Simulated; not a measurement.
C4H10F3NZr⁺, relaxed as a doublet with UKS B3LYP-D4/def2-SVP, starting from the B3LYP-D4/def2-SVP geometry of the neutral singlet. Force threshold 0.02 eV/Å.

In the def2 sets Zr takes a core potential; there is no spin–orbit coupling.

Start:

Cartesian coordinates in Å:
```
Zr 1.752 0.875 -0.878
N 0.010 0.003 -0.326
C -0.375 -1.313 -0.841
C -0.327 -2.439 0.195
C -0.959 0.619 0.575
C -0.531 2.020 1.012
H 0.296 -1.573 -1.678
H -1.393 -1.250 -1.276
H 0.688 -2.539 0.614
H -1.022 -2.261 1.031
H -0.604 -3.400 -0.268
H -1.946 0.674 0.072
H -1.107 -0.007 1.476
H 0.424 1.996 1.565
H -0.423 2.697 0.148
H -1.281 2.463 1.683
F 2.786 1.272 0.697
F 1.376 2.541 -1.769
F 2.635 -0.378 -2.031
```

```tsv
step	energy (eV)	largest force component (eV/Å)	SCF passes
1	-15222.3647	4.710	21
2	-15222.8266	0.358	26
3	-15222.8398	0.202	23
4	-15222.8451	0.109	24
5	-15222.8520	0.170	22
6	-15222.8583	0.193	21
7	-15222.8670	0.249	21
8	-15222.8737	0.226	21
9	-15222.8810	0.206	22
10	-15222.8847	0.173	22
11	-15222.8876	0.052	23
12	-15222.8883	0.021	22
13	-15222.8886	0.022	23
14	-15222.8887	0.013	22
```

Force components are those of the run's own axes.

End:

```xyz
19

Zr    1.8351    0.7614   -0.6701
N    -0.2290   -0.0129   -0.3071
C    -0.6577   -1.3324   -0.7267
C     0.1047   -2.4292    0.0495
C    -1.1644    0.7967    0.4376
C    -0.5641    2.1006    0.9453
H    -0.4316   -1.4388   -1.8047
H    -1.7452   -1.4359   -0.5885
H     1.1870   -2.3960   -0.1499
H    -0.0737   -2.3458    1.1315
H    -0.2636   -3.4080   -0.2912
H    -2.0406    0.9763   -0.2236
H    -1.5696    0.1742    1.2632
H     0.2639    1.9226    1.6526
H    -0.2246    2.7472    0.1173
H    -1.3213    2.6799    1.4931
F     2.6731    0.8974    1.0111
F     1.6897    2.3804   -1.6213
F     2.5321   -0.6375   -1.7180
```

By distances, no bond broke or formed. The bond that changes most is Zr1–N2, from 2.03 to 2.23 Å (atoms count from 1).

No frequencies were taken in this run, so the end may be a saddle point.

It took 94 s on 4 threads of Arm Neoverse V2 on a shared host, peak host memory 0.81 GiB.
